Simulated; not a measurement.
`CC(O)(F)[SiH2]F`, relaxed with RKS PBE-D4/def2-SVP from a rough embedded geometry. The force threshold is 0.03 eV/Å; the program also tests the step.

Charge 0, multiplicity 1.

Start:

```xyz
12

C    -0.721   -1.180   -0.445
C    -0.006    0.186   -0.418
O     1.023    0.129   -1.377
F    -0.875    1.087   -1.020
Si    0.483    0.859    1.292
F     1.438   -0.240    2.033
H    -1.001   -1.465   -1.421
H    -1.553   -1.157    0.216
H     0.012   -2.001   -0.040
H     0.673    0.630   -2.150
H    -0.716    1.034    2.150
H     1.243    2.117    1.182
```

Q: By how much does the energy fall, and how many steps does the optimiser take? (Best estimate.)

A: the program gave: 53.36 kJ/mol, in 11 steps, 1 of them rejected.

Q: Which bonds change most? (Best estimate.)

A: Computed: C1–H9 from 1.173 to 1.108 Å; C1–H7 from 1.055 to 1.112 Å; C1–H8 from 1.063 to 1.107 Å; C2–F4 from 1.389 to 1.432 Å.

Q: Give the relaxed structure. (Estimate.)

A: the program gave:
```xyz
12

C    -0.695   -1.126   -0.482
C    -0.043    0.244   -0.429
O     1.047    0.365   -1.274
F    -1.044    1.200   -0.796
Si    0.494    0.870    1.304
F     1.550   -0.202    1.967
H    -1.023   -1.340   -1.523
H    -1.588   -1.172    0.171
H     0.024   -1.905   -0.162
H     0.827   -0.064   -2.127
H    -0.714    0.932    2.190
H     1.166    2.198    1.162
```
